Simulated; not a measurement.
Reactions of CH₈SSi₃, SMILES `[SiH3]C1([SiH3])[SiH2]S1`.

Isolated molecules relaxed with PBE0-D4/def2-TZVP; ΔE leaves out vibrations. CBS: MP2 limit from def2 TZ/QZ plus the TZ coupled-cluster correction, frozen cores. This one scheme is used for every species, atoms too. Functionals use def2-TZVPP. No spin–orbit coupling; open shells (•) take unrestricted orbitals. Spin–orbit coupling would lower the free atoms: a little for C, S, Si. For Ge outer-core shells are correlated without core-valence functions, so the limit isn't a true one: a few kJ/mol of doubt a bond, and 10 to 20 or more in all where bonds break to atoms. Scalar relativity is left out up to krypton. Each species was taken in one conformer, which may not be the lowest. Close contacts that the SMILES don't draw, and that count in the energies: H···Al 2.00 Å in `C[SiH]([AlH2])N[SiH3]`.

| reaction | B2PLYP (kcal/mol) | ωB97X-V (kcal/mol) |
| --- | --- | --- |
| `[SiH3]C1([SiH3])[SiH2]S1` + H₂ → `[SiH3]C1[SiH2]S1` + SiH₄ | -3.2 | -1.9 |
| `[SiH3]C1([SiH3])[SiH2]S1` + `C[SiH](N)[AlH2]` → `C[SiH]([AlH2])N[SiH3]` + `[SiH3]C1[SiH2]S1` | -13.4 | -13.7 |
| `[SiH3]C1([SiH3])[SiH2]S1` + `N1[SiH2]P1` → `[SiH3]N1[SiH2]P1` + `[SiH3]C1[SiH2]S1` | -14.6 | -13.3 |
| `[SiH3]C1([SiH3])[SiH2]S1` + `O[CH2][AlH][Cl]` → `[SiH3]O[CH2][AlH][Cl]` + `[SiH3]C1[SiH2]S1` | -19.6 | -19.1 |
| `[SiH3]C1([SiH3])[SiH2]S1` + `N=[C]1[CH2][GeH2]1` → `[SiH3]/N=[C]1/[CH2][GeH2]1` + `[SiH3]C1[SiH2]S1` | -10.1 | -7.6 |
| `[SiH3]C1([SiH3])[SiH2]S1` + `O[SiH]` → `[SiH]O[SiH3]` + `[SiH3]C1[SiH2]S1` | -20.1 | -18.4 |
| `[SiH3]C1([SiH3])[SiH2]S1` + `C=C([SiH3])S` → `C=C(S)[SiH2][SiH3]` + `[SiH3]C1[SiH2]S1` | 3.2 | 2.7 |
| `[SiH3]C1([SiH3])[SiH2]S1` + `CN[SiH2]Cl` → `CN([SiH3])[SiH2]Cl` + `[SiH3]C1[SiH2]S1` | -8.4 | -8.0 |
| `[SiH3]C1([SiH3])[SiH2]S1` → C• + 8 H• + S• + 3 Si• | 967.1 | 994.4 |
| `[SiH3]C1([SiH3])[SiH2]S1` + `FC#[C][GeH3]` → `FC#[C][GeH2][SiH3]` + `[SiH3]C1[SiH2]S1` | -0.8 | -0.3 |

(1) Give the CCSD(T)/CBS values in the same order. (An estimate is asked.)

Largest T1 diagnostic: 0.016, for `O[SiH]`.

Results:

(1) Computed: 0.2, -12.9, -12.6, -18.2, -7.4, -17.4, 4.2, -7.4, 987.1, 0.7 kcal/mol.

Wall-clock times of runs on species here (2 to 15 atoms): PBE0-D4/def2-TZVPP single point (20 runs), 0.05 to 6.5 s each on 2 to 4 threads, plus one NVIDIA H100 GPU for one of the runs; wB97X-V/def2-TZVPP single point (20 runs), 0.15 to 15 s each on 2 to 4 threads, plus one NVIDIA H100 GPU for one of the runs; PBE0-D4/def2-TZVP vibrational analysis (14 runs), 0.15 s to 9.3 min each on 2 to 4 threads; CCSD(T)/def2-TZVPP single point (20 runs), 0.1 s to 11 min each on 2 to 4 threads, plus one NVIDIA H100 GPU for one of the runs. They ran on various AMD EPYC, Arm Neoverse and Intel Xeon processors (where recorded). Some hosts and some GPUs were shared, and the program was a development build.
